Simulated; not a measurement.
Reactions of CH6O2Si, SMILES `OC[SiH2]O`.

Isolated molecules relaxed with PBE0-D4/def2-TZVP; ΔE leaves out vibrations. CBS: MP2 limit from def2 TZ/QZ plus the TZ coupled-cluster correction, frozen cores. This one scheme is used for every species. Functionals use def2-TZVPP. Elements past krypton have def2 core potentials. For Ge, Se, Sn outer-core shells are correlated without core-valence functions, which leaves a few kJ/mol of doubt a bond. Scalar relativity is left out up to krypton. Each species was taken in one conformer, which may not be the lowest. Close contacts that the SMILES don't draw, and that count in the energies: O···B 1.68 Å in `BCO`.

| reaction | B2PLYP (kJ/mol) | CCSD(T)/CBS(def2) (kJ/mol) |
| --- | --- | --- |
| `OC[SiH2]O` + `C[SiH2][SnH2][SH]` → `OC[SiH](O)S` + `C[SiH2][SnH3]` | -9 | -8 |
| `OC[SiH2]O` + `CO[SiH](O)C=O` → `CO[SiH](O)[SiH2]O` + `O=CCO` | -12 | -11 |
| `OC[SiH2]O` + `CC(=N)O` → `CC(=N)O[SiH2]O` + CH₃OH | -130 | -130 |
| `OC[SiH2]O` + `NC([SiH3])[SeH]` → `NC([SiH3])[SiH2]O` + `OC[SeH]` | -21 | -20 |
| `OC[SiH2]O` + `[SH][GeH3]` → `O[SiH2][S][GeH3]` + CH₃OH | -85 | -90 |
| `OC[SiH2]O` + `[CH3][AlH][SiH3]` → `[CH3][Al]([SiH3])[CH2]O` + `O[SiH3]` | 2 | 2 |
| `OC[SiH2]O` + `C[Se]C=N` → `N=C[SiH2]O` + `C[Se]CO` | -7 | -11 |
| `OC[SiH2]O` + `BCO` → `BCOCO` + `O[SiH3]` | 10 | 17 |
| `OC[SiH2]O` + `C[Si@H](O)N[Si@@H](O)F` → `C[SiH](O)N[SiH2]O` + `OC[SiH](O)F` | 4 | 5 |
| `OC[SiH2]O` + `N#[C][Ge]([F])([F])[Cl]` → `OC[SiH](O)F` + `N#[C][GeH]([F])[Cl]` | -110 | -114 |

Largest T1 diagnostic: 0.014, for `O=CCO`.

Wall-clock times of runs on species here (6 to 15 atoms): PBE0-D4/def2-TZVPP single point (28 runs), 1 to 4.9 s each on 2 to 4 threads, plus one NVIDIA H100 GPU for 4 of the runs; PBE0-D4/def2-TZVP vibrational analysis (15 runs), 22 s to 2.7 min each on 2 to 4 threads. They ran on various AMD EPYC, Arm Neoverse and Intel Xeon processors (where recorded). Some hosts and some GPUs were shared, and the program was a development build.
